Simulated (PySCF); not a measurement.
Calculation: CAM-B3LYP-D3(BJ)/def2-SVP (PySCF). All species are isolated molecules in the gas phase. Delta-SCF ions had no search for a lower state. Excitations are Tamm–Dancoff values on a coarser integration grid. The basis has no diffuse functions, so Rydberg states are missing or too high.

Reference species: cyclo-B5N5 (neutral, multiplicity 1).

```yaml
S1–T1 gap (TDA): 0.30 eV
HOMO–LUMO gap: 10.29 eV
vertical ionisation energy (Delta-SCF): 10.41 eV
T1 excitation (TDA): 6.19 eV
```

After one change: the S1–T1 gap (TDA) falls by 0.07 eV; the HOMO–LUMO gap decreases by 2.02 eV; the vertical ionisation energy (Delta-SCF) falls by 1.20 eV; the T1 excitation (TDA) falls by 0.98 eV.

Question: What was changed between the two runs? The new species is one of these.
(A) cyclo-B6N6
(B) cyclo-B12N12
(C) cyclo-B8N8

Answer: B, cyclo-B12N12
